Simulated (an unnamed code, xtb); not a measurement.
Species: ditellurium, Te2 (charge 0, triplet). SMILES: [Te]=[Te]

Atoms: Te1, Te2. Bonds: Te1-Te2.

Optimised bond lengths (Å) and angles (degrees) at several levels: GFN1-xTB with xtb; GFN2-xTB with xtb; SVWN5/def2-TZVP with the unnamed code; PBE/def2-TZVP with the unnamed code; PBE0/def2-TZVP with the unnamed code.

```
coordinate  GFN1-xTB  GFN2-xTB  SVWN5/def2-TZVP  PBE/def2-TZVP  PBE0/def2-TZVP
----------  --------  --------  ---------------  -------------  --------------
Te1-Te2        2.601         ?            2.548          2.580           2.543
```

What belongs in the gaps?


- Te1-Te2, GFN2-xTB: 2.602
